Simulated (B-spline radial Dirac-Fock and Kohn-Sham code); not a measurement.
# Form factor and incoherent scattering function of Ac²⁵⁺

System: actinium as Ac²⁵⁺, configuration [Kr] 4d10 4f14 5s2 5p2.

Input of the calculation (task.json; shells as n, l, electrons):

```json
{"items": [{
  "Z": 89,
  "q": 25,
  "cfg": [[1, 0, 2], [2, 0, 2], [2, 1, 6], [3, 0, 2], [3, 1, 6], [3, 2, 10], [4, 0, 2], [4, 1, 6], [4, 2, 10], [4, 3, 14], [5, 0, 2], [5, 1, 2]],
  "A": 227,
  "rrms": 5.6697,
  "do": ["scatter"],
  "s": [0.0, 0.05, 0.1, 0.15, 0.2, 0.25, 0.3, 0.35, 0.4, 0.45, 0.5, 0.6, 0.7, 0.8, 0.9, 1.0, 1.1, 1.2, 1.4, 1.6, 1.8, 2.0, 2.5, 3.0, 3.5, 4.0, 5.0, 6.0],
  "pz": [0, 0.1, 0.2, 0.3, 0.4, 0.5, 0.6, 0.8, 1.0, 1.2, 1.4, 1.6, 1.8, 2.0, 2.5, 3.0, 4.0, 5.0, 7.0, 10.0, 15.0, 20.0, 30.0, 40.0, 60.0, 100.0],
  "hv_scatter": [2000, 5000, 17479.3, 30000, 50000, 200000, 500000, 1000000]
}]}
```

Run with: `python xray_run.py task.json out`

The computed values come from an atomic code on a B-spline grid: configuration-average Dirac-Fock orbitals. f₀ is the Fourier transform of the spherical electron density, S the Waller-Hartree incoherent function, and s = sin θ/λ.

```tsv
s (Å⁻¹)	f₀	S
0	64.000	0.000
0.05	63.862	0.122
0.1	63.450	0.481
0.15	62.775	1.061
0.2	61.852	1.832
0.25	60.703	2.762
0.3	59.354	3.813
0.35	57.832	4.951
0.4	56.167	6.142
0.45	54.391	7.359
0.5	52.533	8.582
0.6	48.683	10.991
0.7	44.814	13.306
0.8	41.075	15.513
0.9	37.562	17.614
1	34.333	19.615
1.1	31.409	21.515
1.2	28.795	23.316
1.4	24.443	26.642
1.6	21.127	29.657
1.8	18.656	32.440
2	16.827	35.035
2.5	13.871	40.662
3	11.753	44.916
3.5	9.833	48.018
4	8.168	50.368
5	5.969	53.794
6	4.913	56.177
```

f₀ starts at the number of electrons, 64, and has fallen to half at s ≈ 1.08 Å⁻¹. The sum of ⟨r²⟩ over the electrons is 7.525 bohr².
